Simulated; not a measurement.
Born–Oppenheimer molecular dynamics of C2H9BS (13 atoms, charge 0, multiplicity 1). It starts at the highest image of a converged band, a first-order saddle point between two minima.

The calculation used an electronic-structure code, RKS B3LYP-D4/6-31G*.

```json
{
  "ensemble": "NVE (velocity Verlet)",
  "time step": "0.5 fs",
  "steps asked": "109",
  "starting velocities drawn for": "300 K",
  "seed": "11717"
}
```

Frames 0.5 fs apart, positions in Å, forces in eV/Å.

Velocities at 35 fs (Å/ps):

```
B -2.94 -15.32 3.17
H -1.41 -13.72 2.36
C -0.41 -1.68 -5.58
H 19.37 5.99 -12.97
H -21.15 16.09 0.17
H -0.06 9.46 0.85
C 3.48 1.63 -1.23
H -26.94 2.24 -29.68
H -3.88 -10.31 -1.04
H 13.61 -17.23 -18.86
S 0.70 1.93 3.09
H 0.66 23.20 2.04
H -7.58 87.82 5.84
```

```xyz
13
Properties=species:S:1:pos:R:3:forces:R:3 time_fs=35 energy_less_start_eV=-0.421 T=597
B -0.040 -0.025 -0.018 -0.45 0.24 -0.07
H -0.084 -0.494 1.091 -0.13 -0.27 -0.08
C 1.438 0.076 -0.590 0.54 0.11 0.36
H 1.608 -0.856 -1.127 0.12 -0.39 -0.29
H 1.705 0.882 -1.306 -0.25 -0.23 0.32
H 2.185 0.061 0.253 -0.51 0.20 -0.74
C -1.490 0.021 -0.773 1.19 -0.49 -0.41
H -1.837 -1.015 -0.998 0.28 0.39 0.11
H -2.146 0.377 0.008 -0.79 0.35 -0.01
H -1.589 0.607 -1.722 0.09 -0.22 0.79
S -0.099 2.266 0.890 -1.03 0.28 0.69
H 1.145 2.631 1.141 0.79 0.11 0.10
H -0.424 2.247 2.232 0.13 -0.07 -0.76
13
Properties=species:S:1:pos:R:3:forces:R:3 time_fs=35.5 energy_less_start_eV=-0.414 T=592
B -0.041 -0.033 -0.016 -0.38 0.20 -0.13
H -0.085 -0.501 1.092 -0.13 -0.27 -0.07
C 1.438 0.075 -0.592 0.50 0.16 0.40
H 1.617 -0.853 -1.134 0.11 -0.36 -0.27
H 1.694 0.889 -1.305 -0.24 -0.28 0.34
H 2.185 0.066 0.253 -0.52 0.19 -0.78
C -1.488 0.022 -0.774 1.04 -0.71 -0.52
H -1.851 -1.013 -1.013 0.40 0.52 0.22
H -2.149 0.372 0.007 -0.76 0.39 -0.07
H -1.582 0.598 -1.730 0.09 -0.14 0.87
S -0.099 2.267 0.891 -0.91 0.35 0.75
H 1.147 2.642 1.142 0.69 0.08 0.06
H -0.428 2.291 2.234 0.12 -0.12 -0.79
13
Properties=species:S:1:pos:R:3:forces:R:3 time_fs=36 energy_less_start_eV=-0.410 T=589
B -0.043 -0.041 -0.014 -0.31 0.16 -0.19
H -0.086 -0.509 1.093 -0.13 -0.27 -0.07
C 1.438 0.075 -0.595 0.42 0.16 0.40
H 1.628 -0.852 -1.142 0.08 -0.29 -0.23
H 1.683 0.896 -1.304 -0.23 -0.31 0.35
H 2.183 0.071 0.250 -0.50 0.18 -0.77
C -1.486 0.022 -0.775 0.86 -0.89 -0.54
H -1.863 -1.011 -1.027 0.50 0.60 0.32
H -2.153 0.368 0.006 -0.69 0.40 -0.16
H -1.575 0.589 -1.737 0.09 -0.04 0.89
S -0.098 2.268 0.893 -0.74 0.44 0.79
H 1.150 2.654 1.143 0.54 0.03 0.01
H -0.431 2.335 2.234 0.10 -0.16 -0.80
13
Properties=species:S:1:pos:R:3:forces:R:3 time_fs=36.5 energy_less_start_eV=-0.410 T=589
B -0.044 -0.048 -0.013 -0.25 0.11 -0.24
H -0.087 -0.518 1.094 -0.13 -0.26 -0.07
C 1.438 0.074 -0.598 0.31 0.11 0.35
H 1.638 -0.851 -1.150 0.05 -0.19 -0.18
H 1.671 0.903 -1.302 -0.20 -0.32 0.33
H 2.180 0.077 0.246 -0.43 0.16 -0.71
C -1.484 0.023 -0.776 0.67 -1.03 -0.49
H -1.874 -1.006 -1.040 0.58 0.63 0.40
H -2.160 0.365 0.005 -0.58 0.39 -0.27
H -1.568 0.579 -1.741 0.09 0.08 0.87
S -0.098 2.269 0.895 -0.54 0.54 0.83
H 1.154 2.666 1.144 0.36 -0.03 -0.05
H -0.434 2.378 2.232 0.09 -0.20 -0.79
13
Properties=species:S:1:pos:R:3:forces:R:3 time_fs=37 energy_less_start_eV=-0.411 T=590
B -0.046 -0.056 -0.011 -0.18 0.06 -0.28
H -0.089 -0.527 1.095 -0.13 -0.25 -0.07
C 1.438 0.073 -0.600 0.15 0.03 0.27
H 1.648 -0.850 -1.158 0.00 -0.08 -0.11
H 1.658 0.908 -1.299 -0.18 -0.31 0.29
H 2.176 0.083 0.240 -0.33 0.15 -0.61
C -1.481 0.023 -0.777 0.47 -1.11 -0.36
H -1.883 -1.001 -1.053 0.64 0.61 0.47
H -2.167 0.363 0.004 -0.45 0.37 -0.39
H -1.560 0.570 -1.743 0.08 0.21 0.80
S -0.098 2.270 0.896 -0.32 0.64 0.86
H 1.159 2.678 1.145 0.17 -0.09 -0.10
H -0.437 2.421 2.229 0.07 -0.24 -0.77
13
Properties=species:S:1:pos:R:3:forces:R:3 time_fs=37.5 energy_less_start_eV=-0.412 T=590
B -0.048 -0.063 -0.010 -0.12 0.01 -0.32
H -0.091 -0.537 1.095 -0.12 -0.24 -0.08
C 1.438 0.072 -0.603 -0.03 -0.08 0.15
H 1.659 -0.850 -1.167 -0.04 0.04 -0.03
H 1.645 0.913 -1.296 -0.15 -0.28 0.24
H 2.171 0.090 0.233 -0.20 0.13 -0.46
C -1.479 0.023 -0.778 0.28 -1.16 -0.18
H -1.891 -0.993 -1.064 0.68 0.55 0.52
H -2.176 0.362 0.001 -0.31 0.35 -0.52
H -1.553 0.562 -1.744 0.08 0.36 0.68
S -0.098 2.271 0.898 -0.10 0.75 0.87
H 1.165 2.690 1.146 -0.02 -0.16 -0.15
H -0.440 2.463 2.223 0.04 -0.27 -0.73
13
Properties=species:S:1:pos:R:3:forces:R:3 time_fs=38 energy_less_start_eV=-0.411 T=589
B -0.050 -0.071 -0.009 -0.06 -0.04 -0.34
H -0.094 -0.547 1.095 -0.11 -0.22 -0.08
C 1.439 0.072 -0.605 -0.24 -0.20 0.02
H 1.669 -0.850 -1.176 -0.09 0.16 0.04
H 1.632 0.917 -1.291 -0.12 -0.23 0.17
H 2.165 0.097 0.225 -0.04 0.12 -0.28
C -1.476 0.023 -0.779 0.10 -1.16 0.04
H -1.898 -0.985 -1.074 0.70 0.44 0.56
H -2.186 0.362 -0.003 -0.16 0.31 -0.62
H -1.545 0.554 -1.742 0.08 0.51 0.53
S -0.098 2.272 0.900 0.12 0.84 0.86
H 1.170 2.701 1.147 -0.20 -0.23 -0.20
H -0.443 2.504 2.216 0.01 -0.30 -0.68
13
Properties=species:S:1:pos:R:3:forces:R:3 time_fs=38.5 energy_less_start_eV=-0.405 T=585
B -0.051 -0.078 -0.007 0.00 -0.09 -0.37
H -0.096 -0.558 1.095 -0.10 -0.20 -0.09
C 1.439 0.071 -0.608 -0.47 -0.33 -0.13
H 1.679 -0.849 -1.184 -0.13 0.27 0.11
H 1.619 0.921 -1.287 -0.09 -0.16 0.08
H 2.160 0.104 0.215 0.14 0.10 -0.07
C -1.474 0.022 -0.780 -0.05 -1.13 0.27
H -1.903 -0.975 -1.083 0.69 0.28 0.57
H -2.196 0.363 -0.008 -0.01 0.28 -0.71
H -1.536 0.547 -1.740 0.09 0.66 0.36
S -0.098 2.273 0.902 0.31 0.93 0.83
H 1.175 2.712 1.147 -0.36 -0.29 -0.24
H -0.445 2.545 2.207 -0.01 -0.32 -0.62
13
Properties=species:S:1:pos:R:3:forces:R:3 time_fs=39 energy_less_start_eV=-0.397 T=580
B -0.053 -0.086 -0.006 0.06 -0.14 -0.38
H -0.099 -0.569 1.095 -0.09 -0.19 -0.10
C 1.439 0.070 -0.610 -0.70 -0.45 -0.26
H 1.689 -0.847 -1.193 -0.17 0.35 0.17
H 1.605 0.924 -1.282 -0.06 -0.09 -0.01
H 2.155 0.111 0.206 0.32 0.09 0.14
C -1.471 0.021 -0.781 -0.17 -1.05 0.50
H -1.906 -0.965 -1.090 0.66 0.10 0.56
H -2.206 0.364 -0.015 0.12 0.25 -0.77
H -1.528 0.542 -1.736 0.10 0.80 0.18
S -0.098 2.275 0.904 0.47 1.00 0.79
H 1.179 2.722 1.147 -0.48 -0.34 -0.28
H -0.448 2.585 2.197 -0.05 -0.34 -0.54
13
Properties=species:S:1:pos:R:3:forces:R:3 time_fs=39.5 energy_less_start_eV=-0.387 T=573
B -0.055 -0.093 -0.005 0.11 -0.19 -0.39
H -0.102 -0.581 1.095 -0.08 -0.17 -0.11
C 1.438 0.069 -0.613 -0.92 -0.54 -0.37
H 1.698 -0.845 -1.201 -0.21 0.42 0.22
H 1.591 0.927 -1.277 -0.03 -0.02 -0.10
H 2.150 0.119 0.197 0.49 0.08 0.33
C -1.469 0.021 -0.782 -0.25 -0.92 0.70
H -1.907 -0.955 -1.096 0.60 -0.12 0.52
H -2.215 0.366 -0.025 0.23 0.23 -0.79
H -1.520 0.539 -1.732 0.11 0.92 0.01
S -0.097 2.276 0.906 0.61 1.05 0.74
H 1.182 2.731 1.145 -0.57 -0.38 -0.30
H -0.451 2.624 2.185 -0.08 -0.34 -0.47
13
Properties=species:S:1:pos:R:3:forces:R:3 time_fs=40 energy_less_start_eV=-0.378 T=567
B -0.057 -0.101 -0.004 0.16 -0.23 -0.39
H -0.106 -0.593 1.094 -0.07 -0.15 -0.11
C 1.438 0.068 -0.615 -1.11 -0.61 -0.44
H 1.707 -0.842 -1.208 -0.23 0.45 0.25
H 1.577 0.930 -1.273 -0.01 0.04 -0.18
H 2.147 0.127 0.189 0.62 0.07 0.49
C -1.466 0.020 -0.782 -0.29 -0.76 0.86
H -1.907 -0.944 -1.101 0.53 -0.35 0.47
H -2.224 0.368 -0.035 0.32 0.21 -0.78
H -1.511 0.538 -1.728 0.12 1.00 -0.14
S -0.097 2.278 0.908 0.70 1.08 0.68
H 1.184 2.740 1.143 -0.63 -0.41 -0.32
H -0.454 2.662 2.172 -0.11 -0.34 -0.39
13
Properties=species:S:1:pos:R:3:forces:R:3 time_fs=40.5 energy_less_start_eV=-0.374 T=564
B -0.059 -0.109 -0.003 0.21 -0.27 -0.39
H -0.109 -0.605 1.093 -0.06 -0.13 -0.12
C 1.438 0.067 -0.618 -1.25 -0.63 -0.44
H 1.715 -0.837 -1.215 -0.25 0.45 0.26
H 1.563 0.933 -1.268 0.00 0.09 -0.25
H 2.146 0.135 0.182 0.70 0.05 0.60
C -1.464 0.018 -0.783 -0.30 -0.55 0.94
H -1.906 -0.935 -1.105 0.44 -0.58 0.40
H -2.233 0.371 -0.048 0.39 0.20 -0.73
H -1.501 0.540 -1.725 0.14 1.04 -0.23
S -0.097 2.279 0.910 0.75 1.09 0.61
H 1.184 2.747 1.141 -0.64 -0.43 -0.32
H -0.457 2.700 2.158 -0.14 -0.34 -0.31
```

Of the whole run (54 fs, mean temperature of the second half 575 K): The conserved energy stayed within 0.11 meV per atom of its start (net change 0.05 meV per atom), so the integration is sound. The kinetic energy rose, since the run started high on the potential surface and went downhill. It ends in pieces (C2H7B + H2S), so much of that is their flight and rotation, not heat. A run of 0.054 ps of so small a system gives no equilibrium averages. The orbitals stay closed-shell, which can raise the energy where a bond breaks towards radicals; this wasn't checked here.

Run time: 12 min on 2 threads of AMD EPYC 7571, on a shared host, peak memory 0.2 GiB.
